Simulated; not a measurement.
Reactions of `C[S][Mg][Cl]`.

Program: an electronic-structure code. Geometries: PBE0-D4/def2-TZVP. ΔE: electronic, gas phase. CBS: MP2 limit from def2 TZ/QZ plus the TZ coupled-cluster correction, frozen cores. This one scheme is used for every species. DFT in def2-TZVPP. B3LYP here is the variant with VWN-RPA as its local correlation; programs differ in this. def2 core potentials past Kr. For Br, Mg, Sn outer-core shells are correlated without core-valence functions, which leaves a few kJ/mol of doubt a bond. Scalar relativity is left out up to krypton. Each species was taken in one conformer, which may not be the lowest.

```csv
reaction,ωB97X-V (kcal/mol),RPA@PBE/def2-TZVPP (kcal/mol),revPBE-D4 (kcal/mol),B3LYP-D4 (kcal/mol),CCSD(T)/CBS(def2) (kcal/mol)
`C[S][Mg][Cl]` + `N[SiH](O)Cl` → `CO[SiH](N)Cl` + `[SH][Mg][Cl]`,4.7,4.2,6.4,4.8,6.3
`C[S][Mg][Cl]` + HCl → `[Cl][Mg][Cl]` + CH₃SH,-21.0,-18.9,-18.4,-20.2,-19.9
`C[S][Mg][Cl]` + `O[SiH3]` → `C[S][Mg][O][SiH3]` + HCl,11.6,8.5,11.5,10.9,9.6
`C[S][Mg][Cl]` + CH₃OH → `C[O][Mg][Cl]` + CH₃SH,-1.4,-1.5,0.7,-1.5,-1.4
`C[S][Mg][Cl]` + `[OH][SnH2][F]` → `C[O][SnH2][F]` + `[SH][Mg][Cl]`,5.4,4.6,6.9,5.5,6.4
`C[S][Mg][Cl]` + `O[SiH3]` → `[SiH3][O][Mg][Cl]` + CH₃SH,-9.7,-10.7,-7.3,-9.7,-10.5
`C[S][Mg][Cl]` + HBr → `[Cl][Mg][Br]` + CH₃SH,-23.0,-20.8,-20.2,-21.9,-22.1
```

Largest T1 diagnostic: 0.014, for `[OH][SnH2][F]`.

Wall times of runs on species here (2 to 11 atoms): revPBE-D4/def2-TZVPP single point (16 runs), 0.2 to 3.8 s each on 2 to 4 threads; PBE0-D4/def2-TZVP vibrational analysis (16 runs), 1.5 s to 2.8 min each on 2 to 4 threads, plus one NVIDIA H100 GPU for one of the runs. They ran on various AMD EPYC, Arm Neoverse and Intel Xeon processors (where recorded). Some hosts and some GPUs were shared with other jobs. The program was a development build.
